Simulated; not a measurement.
Energy difference 2 R1 + R2 + R3 + 3 R4 → 6 P1 + P2, each structure at its B3LYP-D3(BJ)/def2-SVP stationary point, reached from a drawn start (curvature not checked).
P1: H2 (SMILES [H][H]), charge 0, multiplicity 1.
R1, H2O (SMILES O) (charge 0, multiplicity 1, Z-matrix in Å and degrees):
```
O
H 1 0.9667
H 1 0.9667 2 103.09
```
R2, HCl (SMILES Cl) (charge 0, multiplicity 1):
```json
[
 {"atom": "Cl", "x (Å)": "0.0000", "y (Å)": "0.0000", "z (Å)": "0.6448"},
 {"atom": "H", "x (Å)": "0.0000", "y (Å)": "0.0000", "z (Å)": "-0.6448"}
]
```
R3, HF (SMILES F) (charge 0, multiplicity 1):
```xyz
2

F      0.000     0.000     0.462
H      0.000     0.000    -0.462
```
R4: SiH4 (SMILES [SiH4]), charge 0, multiplicity 1.
P2: ClFH6O2Si3 (SMILES F[Si](Cl)(O[SiH3])O[SiH3]), charge 0, multiplicity 1.

P less R. No zero-point or thermal terms. One arrangement of each flexible species, with no search for the lowest.

Correlated levels freeze the cores.

The values were computed with Gaussian orbitals. All values are computed, each at the level named.

Question: One of these levels gives -102.98 kcal/mol for the reaction energy. Which one is it?
A. MP2/cc-pV(Q+d)Z
B. HF/cc-pV(T+d)Z
C. CCSD/cc-pV(D+d)Z

Answer: C, CCSD/cc-pV(D+d)Z. The others give -122.89 (HF/cc-pV(T+d)Z), -139.79 (MP2/cc-pV(Q+d)Z)
